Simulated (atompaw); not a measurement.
**Building the PAW (atompaw) potential for samarium (PBE, scalar-relativistic).**

The input file (atompaw 4.2.0.5):

```
Sm 62
GGA-PBE scalarrelativistic loggrid 2001 logderivrange -5 5 251
6 6 5 4 0 0
6 1 0
5 2 0
4 3 6
0 0 0
c
c
c
c
v
v
c
c
c
v
v
c
c
v
v
3
3.00 2.65 2.75 2.10
n
n
y
2.15
n
y
1
n
custom rrkj gramschmidtortho gaussian
4 1 troulliermartins
2.30
3.00
2.35
3.00
2.70
3.00
1.35
1.35
PWSCFOUT
UPFDX 0.0125d0 UPFXMIN -7.d0 UPFZMESH 62.d0
END
```

Command:

```bash
atompaw < Sm.input > Sm.log
```

Resulting log (summary file):

```
[... start of the log left out ...]
         rc =    3.0036347465589861
        irc =         1515
   rc_shape =    2.6598152090745120
    rc_vloc =    2.7511669757510853
    rc_core =    2.1141003308290651
   Vloc: Norm-conserving Troullier-Martins with l= 4;e=   1.0000E+00
   Projector type: RRKJ pseudization + Gram-Schmidt ortho.
   Gaussian compensation charge shape with gausstol =   1.0000E-04

 Number of basis functions     8
 No.   n  nodes  l      Energy         Cp coeff         Occ
  1    5    4    0   -0.3180314E+01  0.1000000E+01  0.2000000E+01
  2    6    5    0   -0.2633389E+00  0.9194305E+00  0.2000000E+01
  3    5    3    1   -0.1707506E+01  0.1000000E+01  0.6000000E+01
  4    6    4    1   -0.8881268E-01 -0.4869892E+00  0.0000000E+00
  5    5    2    2   -0.1236796E+00  0.1000000E+01  0.0000000E+00
  6  999    3    2    0.2150000E+01  0.3891607E+01  0.0000000E+00
  7    4    0    3   -0.1816595E+00  0.1000000E+01  0.6000000E+01
  8  999    1    3    0.1000000E+01  0.1076983E-01  0.0000000E+00

 Eigenvalues of overlap operator (in the basis of projectors):
    1       -1.76528287E-01
    2        2.86402092E-01
    3        1.39777210E+00
    4        4.55771240E+00
    5        9.25356169E+00
    6        4.95819433E+01
    7        4.99396695E+02
    8        8.39281526E+02

The overlap operator has at least one negative eigenvalue!
It might be not positive definite...
Program is stopping.
This probably means that your projectors are too similar
or that your PAW basis is incomplete.
Advice: try to change your input parameters (f.i. : reference energies).
```

The run stopped because the overlap operator built from these waves and projectors is not positive definite.

The run took about 11 s on one core of a shared server CPU.
